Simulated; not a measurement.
Reactions of `CB[TeH]`.

Calculated with an electronic-structure code (gas phase, PBE0-D4/def2-TZVP geometries, no zero-point term in ΔE). CCSD(T)/CBS adds triple-zeta CCSD(T) − MP2 to the extrapolated MP2 energy (def2 sets, frozen cores). This one scheme is used for every species. Triplets are unrestricted, without spin–orbit coupling. Elements past krypton have def2 core potentials. For Ga, Se, Te outer-core shells are correlated without core-valence functions, which leaves a few kJ/mol of doubt a bond. Scalar relativity is left out up to krypton. One conformer a species, not always the lowest.

**Question.** Order these by ΔE at CCSD(T)/CBS, lowest first. (An estimate is asked.)
A. `CB[TeH]` + H₂O → `OB[TeH]` + CH₄
B. `CB[TeH]` + `C1=NC1` → `[TeH]C1=NC1` + `BC`
C. `CB[TeH]` + `C[BH][GaH2]` → `C[B]([GaH2])[TeH]` + `BC`
D. `CB[TeH]` → `[CH2]` (triplet) + `B[TeH]`
E. `CB[TeH]` + `[CH3][Zn][CH2]C=O` → `O=CB[TeH]` + `C[CH2][Zn][CH3]`
F. `CB[TeH]` + `C[SiH2]C(=N)N` → `CB[SiH2]C` + `N=C(N)[TeH]`
G. `CB[TeH]` + `NC=[Se]` → `CBNC=[Se]` + H₂Te

**Answer.** A (-110.7 kJ/mol), G (-40.7 kJ/mol), C (-7.5 kJ/mol), E (+82.2 kJ/mol), B (+92.9 kJ/mol), F (+116.0 kJ/mol), D (+483.6 kJ/mol).

Largest T1 diagnostic: 0.017, for `CBNC=[Se]`.

Wall-clock times of runs on species here: PBE0-D4/def2-TZVP vibrational analysis (17 runs), 0.8 s to 7.5 min each. They ran on 2 to 4 threads of various AMD EPYC, Arm Neoverse and Intel Xeon processors (where recorded), plus one NVIDIA H100 GPU for one of the runs. Some shared hosts and GPUs; development build.
